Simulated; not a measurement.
The numbers below are computed, except where a source is named.
Species: neutral technetium. Configuration: [Kr] 4d5 6s2 (not the ground configuration). Code: a radial shooting solver on a logarithmic mesh with Libxc functionals. Model: scalar-relativistic Kohn-Sham, PBE, spin-unpolarised, spherical densities, point nucleus.

Unscreened Slater integrals over Kohn-Sham orbitals (cm^-1).

\begin{tabular}{lr}
integral & value \\ \hline
F0(6s,6s) & 26823 \\
F0(6s,4d) & 35143 \\
G2(6s,4d) & 1652.6 \\
F0(6s,4p) & 35715 \\
G1(6s,4p) & 827.81 \\
F0(6s,4s) & 35851 \\
G0(6s,4s) & 545.76 \\
F0(4d,4d) & 122330 \\
F2(4d,4d) & 60731 \\
F4(4d,4d) & 39468 \\
F0(4d,4p) & 140300 \\
F2(4d,4p) & 67702 \\
G1(4d,4p) & 83924 \\
G3(4d,4p) & 51027 \\
F0(4d,4s) & 144890 \\
G2(4d,4s) & 59943 \\
F0(4p,4p) & 168690 \\
F2(4p,4p) & 88609 \\
F0(4p,4s) & 176860 \\
G1(4p,4s) & 119860 \\
F0(4s,4s) & 186500 \\
\end{tabular}

Derived for the open shells (J is the average intra-shell exchange parameter used in DFT+U). 4d: Racah B = F2/49 - 5 F4/441 = 791.9 cm^-1, C = 35 F4/441 = 3132 cm^-1, C/B = 3.96, F4/F2 = 0.650, J = (F2 + F4)/14 = 7157 cm^-1.

Time and hardware: the run behind this needed 0.15 s of wall time on one thread (processor not recorded).
